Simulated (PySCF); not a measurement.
C₆H₅CuN₂S (singlet state).
SMILES: `S=C=[N][Cu]<-[n]1ccccc1`

The closed-shell ground state was solved at several levels (PySCF, density fitting, gas phase, non-relativistic). Isolated species at its PBE0-D3(BJ)/def2-SVP geometry, gas phase.

| level | basis functions | HOMO (eV) | LUMO (eV) | gap (eV) | dipole (D) |
| --- | --- | --- | --- | --- | --- |
| CAM-B3LYP/def2-SVPD | 261 | -6.81 | -1.52 | 5.29 | 14.50 |
| PBE/pcSseg-1 (pcSseg-2 on Cu) | 258 | -4.56 | -3.33 | 1.23 | 12.88 |
| B3LYP/pcSseg-1 (pcSseg-2 on Cu) | 258 | -5.28 | -2.73 | 2.55 | 13.97 |

**Question.** What might PBE0/pcSseg-1 (pcSseg-2 on Cu) (258 basis functions) give for the same quantities?

**Answer.** HOMO -5.53 eV, LUMO -2.57 eV, gap 2.96 eV, dipole 14.19 D.

**Question.** Over all these levels, which gives the widest orbital gap and which the narrowest?

**Answer.** CAM-B3LYP/def2-SVPD (range-separated hybrid) has the widest, 5.29 eV, and PBE/pcSseg-1 (pcSseg-2 on Cu) (GGA) the narrowest, 1.23 eV. Functional and basis both differ between the two, so the spread mixes both effects.

**Question.** In the pcSseg-1 (pcSseg-2 on Cu) basis, how does the gap go with the fixed share of exact exchange?

**Answer.** PBE (0 %) 1.23 eV; B3LYP (20 %) 2.55 eV; PBE0 (25 %) 2.96 eV. Each rise in the share widens the gap here.

**Question.** How far do the dipole and the HOMO energy spread over the levels?

**Answer.** The dipole runs from 12.88 to 14.50 D (mean 13.89 D) and the HOMO from -6.81 to -4.56 eV.

Wall times with 15 atoms in the input: B3LYP/pcSseg-1 Cu:pcSseg-2 NMR shielding, 2 min; PBE0/pcSseg-1 Cu:pcSseg-2 NMR shielding, 2.6 min; TDDFT CAM-B3LYP/def2-SVPD, 3.5 min; PBE/pcSseg-1 Cu:pcSseg-2 NMR shielding, 4.8 min. They ran on 2 threads of Intel Xeon at 2.5 GHz. The times give a sense of scale, and aren't a controlled comparison. The hosts were shared with other jobs, which can slow a run.
